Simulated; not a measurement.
SiH2(NHEt)2 (C₄H₁₄N₂Si), 21 atoms. Hardware: 4 threads of Arm Neoverse V1 on a shared host.

Correlated methods freeze 11 core orbitals.

Problem. How many basis functions does each of these runs have, and roughly what does it cost? LC-ωPBE/def2-TZVP, charge 0 singlet, energy, from earlier orbitals; PBE-D4/def2-SVP, charge 0 singlet, energy, from earlier orbitals; PBE-D4/def2-TZVP, charge 0 singlet, energy and forces, from earlier orbitals; MP2/def2-TZVP, charge 0 singlet, energy, from earlier orbitals; LDA (SPW92)/def2-TZVP, charge 0 singlet, energy, from earlier orbitals; r2SCAN-D4/def2-TZVP, charge 0 singlet, energy, from earlier orbitals; RPA@PBE/def2-TZVP, charge 0 singlet, energy, from earlier orbitals; HF/STO-3G, charge 0 singlet, energy; PBE0-D4/def2-TZVP, charge 0 singlet, energy, from earlier orbitals; ωB97M-V/def2-TZVP, charge 0 singlet, energy, from earlier orbitals; PBE0-D4/def2-SVP, charge 0 singlet, energy, from earlier orbitals; PBE-D4/def2-SVP, charge 0 singlet, relaxation, 10 steps.

Solution. Other jobs shared the machine, so times can vary by a factor of up to 3. A dash marks memory too small to be measured apart from the calling script's.

| run | functions | fitting or Cholesky vectors | wall time | peak host memory (GiB) |
| --- | --- | --- | --- | --- |
| HF/STO-3G, charge 0 singlet, energy | 53 | 718 | 0.25 s | – |
| PBE-D4/def2-SVP, charge 0 singlet, energy, from earlier orbitals | 172 | 1984 | 2.3 s | – |
| LDA (SPW92)/def2-TZVP, charge 0 singlet, energy, from earlier orbitals | 307 | 1898 | 2.5 s | – |
| PBE0-D4/def2-SVP, charge 0 singlet, energy, from earlier orbitals | 172 | 1984 | 3.3 s | – |
| LC-ωPBE/def2-TZVP, charge 0 singlet, energy, from earlier orbitals | 307 | 1898 | 5.5 s | 0.74 |
| PBE-D4/def2-TZVP, charge 0 singlet, energy and forces, from earlier orbitals | 307 | 1898 | 5.5 s | – |
| r2SCAN-D4/def2-TZVP, charge 0 singlet, energy, from earlier orbitals | 307 | 1898 | 8 s | – |
| PBE0-D4/def2-TZVP, charge 0 singlet, energy, from earlier orbitals | 307 | 1914 | 8 s | 1 |
| MP2/def2-TZVP, charge 0 singlet, energy, from earlier orbitals | 307 | 2106 | 8 s | 0.96 |
| RPA@PBE/def2-TZVP, charge 0 singlet, energy, from earlier orbitals | 307 | 2106 | 14 s | 0.96 |
| PBE-D4/def2-SVP, charge 0 singlet, relaxation, 10 steps | 172 | 1984 | 20 s | – |
| ωB97M-V/def2-TZVP, charge 0 singlet, energy, from earlier orbitals | 307 | 1898 | 20 s | 1.3 |
